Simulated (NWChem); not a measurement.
# CH4AlCl3O; SMILES of its parts CO.[Al]([Cl])([Cl])[Cl]

```xyz
10

Al    -0.0766    -0.2235     0.2237
Cl     1.1802     0.9693     1.4409
Cl     0.6134    -2.1798    -0.2205
Cl    -2.1470     0.1037     0.4489
C      0.4098     1.8751    -1.8647
O      0.2974     0.4864    -1.5321
H      1.3241     2.3020    -1.4300
H     -0.4710     2.3687    -1.4371
H      0.3959     1.9878    -2.9564
H      0.9161    -0.0796    -2.0173
```
Atoms are numbered in this order, from 1.

Program: NWChem. Pople sets run with spherical d functions. Medium grid unless said otherwise, to which SCAN and Minnesota functionals are sensitive. Geometry: optimised at PBE0/def2-SVP. Level r2SCAN/6-31G*: single points from the atomic guess with DIIS by default; each run changes one setting, and all converged runs end within 0.3 mHa of each other.

Task: Which setting needs the most SCF iterations, or fails (DIIS on 20 Fock matrices; core-Hamiltonian guess; occupation smearing of 0.005 Ha; defaults; DIIS on 3 Fock matrices)?

Result: core-Hamiltonian guess, with 15 against 7 for the defaults.
| setting | SCF iterations |
|---|---|
| defaults | 7 |
| DIIS on 20 Fock matrices | 7 |
| occupation smearing of 0.005 Ha | 7 |
| core-Hamiltonian guess | 15 |
| DIIS on 3 Fock matrices | 8 |
